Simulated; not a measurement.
Consider the substitution at a C–N bond: `NC[SiH2]O` + CH₃OH → `COC[SiH2]O` + NH₃.

Computed with an electronic-structure code on PBE0-D4/def2-TZVP structures; ΔE is electronic, products minus reactants. CCSD(T)/CBS is the MP2 limit (def2-TZVPP, def2-QZVPP) plus CCSD(T) − MP2 in def2-TZVPP, frozen cores. This one scheme is used for every species. DFT in def2-TZVPP. B3LYP here is the variant with VWN-RPA as its local correlation; programs differ in this. HSE06 is defined as in plane-wave codes. Each species was taken in one conformer, which may not be the lowest.

```json
{"level": "B3LYP-D4", "ΔE (kJ/mol)": "5.0"}
{"level": "ωB97M-V", "ΔE (kJ/mol)": "7.9"}
{"level": "revPBE", "ΔE (kJ/mol)": "11.0"}
{"level": "HSE06", "ΔE (kJ/mol)": "12.1"}
```

Q: What does CCSD(T)/CBS give? (Estimate.)

A: Computed: +8.3 kJ/mol. The listed levels differ from it by -3.3, -0.4, 2.7, 3.8 kJ/mol.

Largest T1 diagnostic among the species: 0.011.

In def2-TZVPP, CCSD(T) changes the Hartree–Fock value by −5.1 kJ/mol (the triples alone add −1.7 kJ/mol) and MP2 changes it by −3.2 kJ/mol. From PBE to PBE0 (25 % exact exchange), in def2-TZVPP and without D4, ΔE moves by +3.0 kJ/mol. The D4 term adds −4.1 kJ/mol with B3LYP and −2.5 kJ/mol with PBE0; it sums over pairs of atoms, weighted by their polarisabilities, and B3LYP, whose exchange is more repulsive, gets the larger term.

CCSD(T)/CBS has its own doubt, a few kJ/mol and more with outer-core shells, so smaller differences from it don't rank the levels.

Wall times of runs on species here (4 to 13 atoms): PBE0-D4/def2-TZVPP single point (4 runs), 0.46 to 3.3 s each; wB97M-V/def2-TZVPP single point (4 runs), 1.9 to 13 s each; MP2/def2-QZVPP single point (2 runs), 23 to 25 s each; CCSD(T)/def2-TZVPP single point (4 runs), 1.6 s to 6.1 min each. They ran on 2 to 4 threads of AMD EPYC 7R13 or Arm Neoverse V2 (where recorded). Some hosts were shared, so the times are rough. The program was a development build.
